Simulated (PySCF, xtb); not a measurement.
B(F)(Cl)2(NH3) (BCl2FH3N), SMILES FB(Cl)Cl.N (of its parts, which are bonded in the computed structure), neutral, multiplicity 1.

Harmonic wavenumbers (cm⁻¹) from xtb with GFN2-xTB at its own minimum, in rising order: 65, 187, 208, 272, 300, 333, 469, 555, 597, 761, 816, 1066, 1257, 1446, 1449, 3351, 3361, 3375.

Task: What does PySCF with TPSSh-D3(BJ)/def2-SVP give at its own minimum? (The exact figures need the calculation; the answer reports its results.)

Result: 142, 209, 229, 299, 342, 373, 514, 689, 737, 860, 972, 1198, 1334, 1610, 1620, 3412, 3532, 3547. Paired by order, the mean absolute difference is 97 cm⁻¹ and the zero-point energies are 28.4 and 30.9 kcal/mol.
